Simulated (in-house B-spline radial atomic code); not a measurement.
A radial electron density 4πr²n(r) was computed for an atom or ion in its tabulated ground configuration with an all-electron radial atomic-structure program (B-spline basis); method: Dirac-Kohn-Sham PBE, spherical fractional occupations. Columns: r (bohr), 4πr²n(r) (electrons per bohr), bar.

```
0.000263    2.429 #
0.000304    3.044 #
0.000351    3.795 #
0.000405    4.714 ##
0.000469     5.87 ##
0.000542    7.267 ###
0.000626    8.962 ###
0.000723    11.02 ####
0.000836    13.53 #####
0.000966    16.53 ######
 0.00112    20.21 #######
 0.00129    24.37 #########
 0.00149    29.36 ###########
 0.00172    35.15 #############
 0.00199     41.9 ###############
  0.0023    49.51 ##################
 0.00266    58.03 #####################
 0.00308    67.39 #########################
 0.00355       77 ############################
 0.00411    87.14 ################################
 0.00475    96.92 ####################################
 0.00549    105.9 #######################################
 0.00634    113.2 ##########################################
 0.00733    118.1 ###########################################
 0.00847    119.9 ############################################
 0.00979    117.8 ###########################################
  0.0113    111.8 #########################################
  0.0131    101.7 #####################################
  0.0151    89.34 #################################
  0.0175     75.3 ############################
  0.0202    62.59 #######################
  0.0233     52.9 ###################
   0.027    47.46 #################
  0.0312     46.8 #################
   0.036     49.4 ##################
  0.0416    52.69 ###################
  0.0481    53.66 ####################
  0.0556    50.16 ##################
  0.0642    42.02 ###############
  0.0742    30.86 ###########
  0.0858    19.48 #######
  0.0992    10.38 ####
   0.115    4.478 ##
   0.132    1.664 #
   0.153    0.448 
   0.177  0.09165 
   0.204   0.0142
```

Q: Which atom or ion is it?
A. Ra84+
B. Pa84+
C. Ra83+
D. Fr83+

A: C. The area under the curve, ∫4πr²n dr = ∫r·4πr²n d(ln r) on this logarithmic grid, is 5 electrons, which only this option has. The configuration is [He] 2s2 2p1.

Timing: the run behind this needed 0.36 s (wall time) on one thread (processor not recorded).
